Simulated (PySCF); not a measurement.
**Structure from NMR data**

Molecular formula: C2H7BN2. Simulated spectra:

¹H NMR (600 MHz, computed): δ 2.76 (s, 3H), 2.49 (br s, 2H), 2.25 (br, 2H).

¹³C{¹H} NMR (computed): δ 135.2 (C), 33.3 (CH3).

[PySCF 2.14.0 with density-fitted response routines: structure optimised with PBE0-D3(BJ)/def2-SVP; B3LYP/pcJ-1 coupling constants (spin–dipole term only in couplings to heteroatoms); PBE0/pcSseg-1 with gauge-including orbitals; single conformer; relativity neglected; equivalent nuclei averaged; gas phase]

δ = σ(ref) − σ, references computed at the same level: ¹H (31.27 ppm) and ¹³C (184.41 ppm) against TMS.

Which candidate is it?
A. B1NCCN1
B. C[NH2+][BH2-]C#N
C. C[B@@H-]([NH3+])C#N
D. CC#[N+][BH2-]N

Results:

B. 

1. 2 carbon signals for 2 carbons: no two carbons are equivalent.
2. Carbon types of the structure: 1 × C, 1 × CH3, leaving 4 H on heteroatoms.
3. δC 135.2: nitrile carbon.
4. δC 33.3: methyl carbon bonded to N; deshielded by the electronegative neighbour.
5. δH 2.76: hydrogen on a methyl carbon bonded to N; its carbon carries N, an electronegative neighbour.
6. δH 2.49: hydrogen on a donor nitrogen of a Lewis adduct; exchangeable, gas-phase position.
7. δH 2.25: hydrogen on a boron bonded to C, N.

The others: CC#[N+][BH2-]N has carbons computed at 114.9, 1.6; B1NCCN1 would give 1 carbon signal, not 2; C[B@@H-]([NH3+])C#N has carbons computed at 137.2, 3.9.

Exchangeable OH/NH protons stand at their gas-phase positions; hydrogen bonding in a real sample shifts them, mostly to higher δ. Hydrogens on boron are broadened and split by ¹¹B (spin 3/2, 80 %) and 10B (spin 3). A carbon bonded to boron is broadened by the quadrupolar boron nucleus and is often missing from a measured spectrum. Shifts are as computed. Against solution values, carbons near 30 ppm lie about +2 ppm off and those near 130 ppm about +5 ppm. Of 1211 compounds with measured shifts, 218 miss one by over three times the rms of a fit or turn the order of signals round; such compounds aren't used in these exercises. Couplings to exchangeable protons are dropped. Vicinal H,H couplings across rotating CH2–CH2 and CH–CH2 bonds are estimated from the computed gauche and anti values for equal rotamer populations, (2 J gauche + J anti)/3.

Wall time of the runs with 12 atoms in the input: PBE0/pcSseg-1 NMR shielding (4 runs), 6.6 to 13 s each; B3LYP/pcJ-1 indirect spin-spin coupling, 43 s. They ran on one thread (processor not recorded). The times give a sense of scale, and aren't a controlled comparison.
